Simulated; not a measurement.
Reactions of BrClH3NOSi (`N[Si](O)(Cl)Br`).

Calculated with an electronic-structure code (gas phase, PBE0-D4/def2-TZVP geometries, no zero-point term in ΔE). CBS: MP2 limit from def2 TZ/QZ plus the TZ coupled-cluster correction, frozen cores. This one scheme is used for every species. Functionals use def2-TZVPP. Elements past krypton have def2 core potentials. For Br, Ge, I outer-core shells are correlated without core-valence functions, which leaves a few kJ/mol of doubt a bond. Scalar relativity is left out up to krypton. One conformer a species, not always the lowest.

```
                                                                                       reaction  CCSD(T)/CBS(def2) (kJ/mol)
`N[Si](O)(Cl)Br` + `[CH3][Ge]([F])([F])[SiH3]` → `N[Si](O)(F)Br` + `[CH3][Ge]([F])([SiH3])[Cl]`                           ?
                    `N[Si](O)(Cl)Br` + `F[SiH](F)[AlH2]` → `N[Si](F)(Cl)Br` + `O[SiH](F)[AlH2]`                           ?
                                               `N[Si](O)(Cl)Br` + `CC` → `CC[Si](N)(O)Cl` + HBr                          93
                                      `N[Si](O)(Cl)Br` + `C[Si]F` → `C[Si](N)(O)Br` + `F[Si]Cl`                         -59
                                `N[Si](O)(Cl)Br` + `C/C=C(\N)O` → `N[Si](N)(Cl)Br` + `CC=C(O)O`                          43
                                        `N[Si](O)(Cl)Br` + `CBCOC` → `CO[Si](O)(Cl)Br` + `CBCN`                         -40
                                  `N[Si](O)(Cl)Br` + `CC(C)C=O` → `C[Si](O)(Cl)Br` + `CC(N)C=O`                          83
                                                 `N[Si](O)(Cl)Br` + H–F → `N[Si](O)(F)Br` + HCl                         -49
                        `N[Si](O)(Cl)Br` + `FC([SiH3])CCl` → `N[Si](O)(Cl)Cl` + `FC([SiH3])CBr`                           ?
                                     `N[Si](O)(Cl)Br` + `OC(O)I` → `N[SiH](O)Cl` + `OC(O)(Br)I`                         161
```

Question: Fill in the missing values. (Estimate.)

Answer: The calculation gave: `N[Si](O)(Cl)Br` + `[CH3][Ge]([F])([F])[SiH3]` → `N[Si](O)(F)Br` + `[CH3][Ge]([F])([SiH3])[Cl]`: -62.2 kJ/mol; `N[Si](O)(Cl)Br` + `F[SiH](F)[AlH2]` → `N[Si](F)(Cl)Br` + `O[SiH](F)[AlH2]`: +2.6 kJ/mol; `N[Si](O)(Cl)Br` + `FC([SiH3])CCl` → `N[Si](O)(Cl)Cl` + `FC([SiH3])CBr`: -15.1 kJ/mol.

Largest T1 diagnostic: 0.014, for `F[Si]Cl`.

Wall-clock times of runs on species here (2 to 14 atoms): PBE0-D4/def2-TZVPP single point (30 runs), 0.15 to 9.5 s each on 2 to 4 threads, plus one NVIDIA H100 GPU for 2 of the runs; PBE0-D4/def2-TZVP relaxation (30 runs), 0.65 s to 4.6 min each on 2 to 4 threads, plus one NVIDIA H100 GPU for 8 of the runs; CCSD(T)/def2-TZVPP single point (30 runs), 0.25 s to 8.6 min each on 2 to 4 threads, plus one NVIDIA H100 GPU for 8 of the runs; PBE0-D4/def2-TZVP vibrational analysis (22 runs), 1.2 s to 5.1 min each on 2 to 4 threads, plus one NVIDIA H100 GPU for 3 of the runs. They ran on various AMD EPYC, Arm Neoverse and Intel Xeon processors (where recorded). Some hosts and some GPUs were shared, and the program was a development build.
